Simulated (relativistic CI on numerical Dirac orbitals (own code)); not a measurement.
One change at a time: Cn70+

Base calculation: Dirac-Coulomb-Breit CI, orbitals from a KLI potential per configuration, QED by a radiative potential, unscaled Slater integrals.

Configuration list (outside the closed core [Ar] 3d10): 4s2 4p6 4d6, 4s2 4p6 4d5 4f, 4s2 4p5 4d7, 4s2 4p4 4d8, 4s 4p6 4d7, 4s 4p6 4d6 4f, 4s2 4p6 4d5 5s, 4p6 4d8, 4s 4p5 4d8, 4s2 4p6 4d4 5s2, 4s2 4p6 4d5 5d, 4s2 4p4 4d7 5s, 4s2 4p6 4d5 6s, 4s 4p6 4d6 5s, 4s 4p6 4d5 5s2, 4p6 4d7 5s. Levels of other configurations are missing.

Variants: (1) valence Slater integrals scaled by 0.9; (2) QED terms removed; (3) only the first 3 configurations. Shifts of the energy above 4s2 4p6 4d6 3F_4, in eV, for the lowest level and the first level of each name with at least 55 % of one term (blank where a level changes its place among those of its configuration and J or its character, or is not in the variant):

```tsv
Level	Base	Δ(1)	Δ(2)	Δ(3)
4s2 4p6 4d6 3F_4	0.000	0.000	0.000	0.000
4s2 4p6 4d6 3P_0	19.888	-1.714	+0.004	+1.358
4s2 4p6 4d6 3G_5	156.566	-0.250	-0.277	-0.677
4s2 4p6 4d6 3H_6	157.001	-0.346	-0.277	-0.895
4s2 4p6 4d6 3P_1	172.719	-1.635	-0.273	+0.453
4s2 4p6 4d6 3F_3	173.688	-1.810	-0.272	+0.321
4s2 4p6 4d6 5D_2	303.553	+0.744	-0.551	-0.426
4s2 4p6 4d6 5D_0	304.994	+0.601	-0.550	-0.268
4s2 4p6 4d6 3H_5	311.551	-0.202	-0.552	-0.851
4s2 4p6 4d6 1I_6	314.258	-0.542	-0.552	-1.035
4s2 4p6 4d6 1S_0	355.930	-4.381	-0.542	+1.355
4s2 4p5 4d7 3P°_0	477.967	+2.688	+1.462	-0.366
```

At this charge energies of transitions that change n are usually good to better than 1 %, and those within a shell (Δn = 0) to a few per cent.

Ionisation energy from the two ground configurations alone: base 5233.01 eV.

LS names give the leading component of a level, which can be under half, so a name can repeat, a term be missing and a line seem to break the LS rules.

Cost: 4 timed runs behind this needed 0.26 to 1.3 s of wall time each, on one thread (processor not recorded).
